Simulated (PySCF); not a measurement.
HO, charge +1, triplet, geometry from GFN2-xTB (a state made from the parent by changing its charge; the spin is typed, not shown lowest); DF-MP2/def2-SVP in PySCF.

A correct input:

PySCF was given this input:
```python
from pyscf import gto, scf, mp

mol = gto.M(
    atom='''
O    -0.000000   -0.000000   -0.116636
H     0.000000    0.000000    0.933091
''',
    basis='def2-svp',
    charge=1,
    spin=2,
    verbose=4,
)

mf = scf.UHF(mol)
mf = mf.density_fit(auxbasis='def2-universal-jkfit')
mf.kernel()

pt = mp.MP2(mf, frozen=1)
pt.kernel()
print('E(MP2) = %.10f' % pt.e_tot)
```

It converges to -75.01644 Eh.

Edit:
```diff
-pt = mp.MP2(mf, frozen=1)
+pt = mf.MP2(frozen=1)
 pt.kernel()
```

Task: Predict the outcome of the edited job.

Result: frozen was passed through mf.MP2(...) on a density-fitted mean field. The run ends without an error, but with the wrong result: -75.01829 Eh against -75.01644 Eh for the correct input (-1.16 kcal/mol). Signs: MP2 correlation energy -0.1088 Eh in place of -0.1069 Eh.

Edit:
```diff
-pt = mp.MP2(mf, frozen=1)
+pt = mp.MP2(mf)
 pt.kernel()
+pt.frozen = 1
 print('E(MP2) = %.10f' % pt.e_tot)
```

Task: What does the program do after this edit?

Result: frozen was set behind kernel(). The run ends without an error, but with the wrong result: -75.01829 Eh against -75.01644 Eh for the correct input (-1.16 kcal/mol). Signs: MP2 correlation energy -0.1088 Eh in place of -0.1069 Eh.

Edit:
```diff
-pt = mp.MP2(mf, frozen=1)
-pt.kernel()
+pt = mp.MP2(mf)
+pt.kernel(1)
 print('E(MP2) = %.10f' % pt.e_tot)
```

Task: Predict the outcome of the edited job.

Result: The core count was passed to kernel() in place of the constructor. The run ends without an error, but with the wrong result: -75.01829 Eh against -75.01644 Eh for the correct input (-1.16 kcal/mol). Signs: MP2 correlation energy -0.1088 Eh in place of -0.1069 Eh.

Edit:
```diff
-pt = mp.MP2(mf, frozen=1)
+pt = mp.MP2(mf, frozen=[1])
 pt.kernel()
```

Task: What does the program do after this edit?

Result: The frozen orbitals were listed from 1, but PySCF counts from 0. The run ends without an error, but with the wrong result: -74.96478 Eh against -75.01644 Eh for the correct input (32.41 kcal/mol). Signs: MP2 correlation energy -0.0553 Eh in place of -0.1069 Eh.
